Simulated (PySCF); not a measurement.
**Ions at one geometry of Tl(NC)3**

PySCF 2.14.0, RKS PBE, Tl def2-SVP with ECP60, N def2-SVP, C def2-SVP; non-relativistic Hamiltonian with scalar-relativistic core potentials where named; density fitting; no spin-orbit coupling; singlets restricted, open shells unrestricted. The geometry is relaxed for charge 0, singlet, vacuum:

```xyz
7

Tl    0.0000    0.0000    0.0000
N     2.1370    0.0000    0.0000
C     3.3320    0.0000    0.0000
N    -1.0685    1.8507    0.0000
C    -1.6660    2.8856    0.0000
N    -1.0685   -1.8507    0.0000
C    -1.6660   -2.8855    0.0000
```

Energies count from the relaxed state; an electron taken off or put on is at rest in vacuum. Charges and spins are Mulliken's.

```tsv
state	energy (eV)	spin squared	charge on Tl1 (e)	spin on Tl1 (e)	dipole about the centre of mass (D)
charge 0, singlet, vacuum	0.00	0.00	0.83	0.00	0.00
charge +1, doublet, vacuum	10.17	0.77	1.03	-0.01	0.98
```

What does the state charge -1, doublet, vacuum give?

energy (eV) -2.64, spin squared 0.75, charge on Tl1 (e) 0.42, spin on Tl1 (e) 0.53, dipole about the centre of mass (D) 0.00.

With an electron taken off (doublet) the charges change, summed by element, by Tl +0.20 e, N +0.09 e, C +0.71 e. The vertical ionisation energy is 10.17 eV, against −ε(HOMO) = 7.71 eV of the relaxed state. The level lies 2.5 eV too high, as is usual for semilocal functionals and global hybrids, which keep a self-interaction error.

With an electron put on (doublet) the charges change, summed by element, by Tl -0.41 e, N +0.03 e, C -0.62 e. The vertical electron affinity is 2.64 eV, against −ε(LUMO) = 5.34 eV of the relaxed state. The basis has no diffuse functions, which an added electron needs. The added electron's level lies above zero.

Open shells may have lower solutions than those found. Hard to converge, so the more doubtful: charge +1, doublet, vacuum.

Cost: 4 timed runs behind this (inputs of 7 atoms) took 6.4 to 79 s of wall time each, on 2 threads of Arm Neoverse V1. The hosts were shared with other jobs, which can slow a run.
